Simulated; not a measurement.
Cr III, configuration [Ar] 3d4. Method: scalar-relativistic Kohn-Sham, AM05, spin-polarised, spherical densities, finite nucleus; open shells are filled with parallel spins first; Fermi nuclear charge, rms radius 3.6452 fm; computed with a radial shooting solver on a logarithmic mesh with Libxc functionals.

Unscreened Slater integrals over Kohn-Sham orbitals (cm^-1). They are taken over the spin-up orbitals. Empty in this configuration: 4s.

\begin{tabular}{lr}
integral & value \\ \hline
F0(3d,3d) & 168510 \\
F2(3d,3d) & 77358 \\
F4(3d,3d) & 48003 \\
F0(3d,3p) & 185420 \\
F2(3d,3p) & 86962 \\
G1(3d,3p) & 108280 \\
G3(3d,3p) & 65183 \\
F0(3d,3s) & 190200 \\
G2(3d,3s) & 81860 \\
F0(3d,2p) & 237490 \\
F2(3d,2p) & 41676 \\
G1(3d,2p) & 29584 \\
G3(3d,2p) & 16763 \\
F0(3d,4s) & 92697 \\
G2(3d,4s) & 13560 \\
F0(3p,3p) & 207540 \\
F2(3p,3p) & 103750 \\
F0(3p,3s) & 213490 \\
G1(3p,3s) & 141480 \\
F0(3p,2p) & 282810 \\
F2(3p,2p) & 55094 \\
G0(3p,2p) & 21550 \\
G2(3p,2p) & 22439 \\
F0(3p,4s) & 95457 \\
G1(3p,4s) & 6989.8 \\
F0(3s,3s) & 220040 \\
F0(3s,2p) & 293220 \\
G1(3s,2p) & 23880 \\
F0(3s,4s) & 96045 \\
G0(3s,4s) & 4969.0 \\
F0(2p,2p) & 770360 \\
F2(2p,2p) & 361790 \\
F0(2p,4s) & 103680 \\
G1(2p,4s) & 2610.0 \\
F0(4s,4s) & 74903 \\
\end{tabular}

Derived for the open shells (J is the average intra-shell exchange parameter used in DFT+U). 3d: Racah B = F2/49 - 5 F4/441 = 1034 cm^-1, C = 35 F4/441 = 3810 cm^-1, C/B = 3.68, F4/F2 = 0.621, J = (F2 + F4)/14 = 8954 cm^-1.

The calculation behind this took 0.11 s of wall time on one thread (processor not recorded).
